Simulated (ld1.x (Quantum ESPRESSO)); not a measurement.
# Logarithmic derivatives: U (Z = 92), ultrasoft

| Item | Value |
| --- | --- |
| Element | uranium (U) |
| Generator | ld1.x (Quantum ESPRESSO) 7.5 |
| Type | ultrasoft |
| Functional | LDA (PZ) |
| Relativity | fully relativistic |
| Frozen core | [Xe] 4f14 5d10 |
| Valence charge | 14 |
| Reference configuration | 5f3 6s2 6p6 6d1 7s2 7p0 |
| Partial waves | 6s (bound): rcut 1.85, rcutus 2.15 bohr; 7s (bound): rcut 1.85, rcutus 2.15 bohr; 6p (bound): rcut 3.30, rcutus 3.65 bohr; 7p (bound, empty): rcut 3.30, rcutus 3.65 bohr; 6d (bound): rcut 2.70, rcutus 3.30 bohr; 6d channel at 1.7 Ry: rcut 2.70, rcutus 3.30 bohr; 5f (bound): rcut 1.25, rcutus 1.50 bohr; 5f channel at 4.95 Ry: rcut 1.25, rcutus 1.50 bohr |
| Local potential | all-electron potential smoothed inside 1.85 bohr (lloc = -1) |
| Core correction | a·sin(br)/r model core inside 1.10 bohr |
| Augmentation charge | PSQ, inside the norm-conserving radii |

Open shells are filled in proportion to 2j + 1 (rel_dist='average').

The phase is arctan(r·u′/u) with u = r·R(r), unwrapped; energies in Ry, scanned from -6 to 5 Ry. A pole is an energy at which the radial function vanishes at the test radius. The pseudo phase is shifted by a multiple of π to meet the all-electron one at the reference energy, and phase errors are pseudo minus all-electron; the curves can meet again beyond the range given. Levels narrower than the energy grid can be missing from the lists of poles. n/a: not evaluated, since a narrow level or a reset projector energy made the automatic matching unsafe.

```
channel  radius (bohr)  reference energy (Ry)  poles, all-electron       poles, pseudo  unbroken range about the reference energy with phases within 0.05 rad  phase error 1 Ry above the reference energy (rad)
      s           3.94                  -0.32           0.57, 4.79    0.56, 1.08, 4.86                                                                    n/a                                                n/a
   p1/2           3.94                  -0.12          -2.20, 1.24   -2.20, 1.00, 2.59                                                              below 1.0                                             -0.038
   p3/2           3.94                  -0.08          -1.51, 1.72  -1.51, -0.68, 0.73                                                            -0.4 to 0.1                                             -0.299
   d3/2           3.94                  -0.21           0.11, 3.19   -4.50, 0.11, 3.09                                                            -4.5 to 4.0                                             -0.005
   d5/2           3.94                  -0.17           0.19, 3.32          0.19, 3.24                                                              below 4.3                                             -0.002
   f5/2           3.94                  -0.28          -0.26, 2.10         -0.26, 2.10                                                        the whole range                                             +0.000
   f7/2           3.94                  -0.22          -0.19, 2.13         -0.19, 2.13                                                        the whole range                                             +0.000
```

An occupied level of the Bessel-basis test differs from the generator's by 0.02 Ry, so cutoffs and ghosts were not judged. Its overlap operator is not positive definite in a basis up to 400 Ry (lowest eigenvalue p3/2 -0.57, d3/2 -0.19, d5/2 -0.12), so the file is unfit for use: the generalised eigenproblem breaks down once the basis is large enough, and its test numbers describe a broken file.

Phases in the f5/2 channel:

```tsv
E (Ry)	all-electron	pseudo
-6.00	1.470	1.470
-5.74	1.468	1.468
-5.48	1.465	1.465
-5.22	1.463	1.463
-4.96	1.460	1.460
-4.70	1.457	1.457
-4.44	1.454	1.454
-4.18	1.451	1.451
-3.92	1.447	1.447
-3.66	1.443	1.443
-3.40	1.439	1.439
-3.14	1.434	1.434
-2.88	1.429	1.429
-2.62	1.422	1.422
-2.36	1.415	1.415
-2.10	1.407	1.407
-1.84	1.397	1.397
-1.58	1.386	1.386
-1.32	1.371	1.371
-1.06	1.352	1.352
-0.80	1.325	1.325
-0.54	1.272	1.272
-0.28	-1.278	-1.278
-0.02	-1.858	-1.858
0.24	-1.969	-1.969
0.50	-2.161	-2.161
0.76	-2.693	-2.693
1.02	-3.825	-3.825
1.28	-4.355	-4.355
1.54	-4.545	-4.545
1.80	-4.641	-4.641
2.06	-4.704	-4.704
2.32	-4.755	-4.755
2.58	-4.805	-4.805
2.84	-4.863	-4.863
3.10	-4.950	-4.950
3.36	-5.125	-5.125
3.62	-5.720	-5.719
3.88	-7.080	-7.079
4.14	-7.516	-7.516
4.40	-7.658	-7.658
4.66	-7.728	-7.728
4.92	-7.772	-7.772
```

The calculation behind this took 3.3 s of wall time on one thread (processor not recorded).
